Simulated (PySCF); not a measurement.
F2GaH3OS, neutral, multiplicity 1.

```xyz
8

Ga     0.4260     0.1812    -0.2085
F      1.0039     1.5392     0.7370
F      1.1946    -1.3699     0.1048
O     -0.2662     0.4561    -1.8290
H     -0.1679     1.3644    -2.1323
S     -1.7066    -0.5945     0.9336
H     -2.2422    -0.8177    -0.2893
H     -1.1478    -1.8256     1.0041
```
Charge 0, spin multiplicity 1.

Coordinates come from a PBE0-D3(BJ)/def2-SVP optimisation. The structure was generated by enumeration; whether it is a known compound was not checked. One conformer was computed; it need not be the lowest.

Computed with PySCF with PBE/pcSseg-1. Non-relativistic, no solvent.

Computed absolute GIAO shielding of each atom: isotropic value and principal components (ppm):
| atom | σ(iso) | σ11 | σ22 | σ33 | span |
|---|---|---|---|---|---|
| Ga1 | 1518.2 | 1290.6 | 1578.9 | 1685.3 | 394.7 |
| F2 | 330.3 | 263.2 | 312.0 | 415.7 | 152.5 |
| F3 | 308.4 | 197.4 | 317.0 | 410.9 | 213.4 |
| O4 | 281.7 | 221.2 | 295.4 | 328.5 | 107.3 |
| H5 | 29.9 | 21.6 | 24.4 | 43.7 | 22.1 |
| S6 | 642.0 | 520.0 | 646.1 | 760.0 | 240.1 |
| H7 | 28.4 | 22.2 | 25.8 | 37.1 | 14.8 |
| H8 | 28.1 | 21.5 | 25.8 | 37.0 | 15.4 |
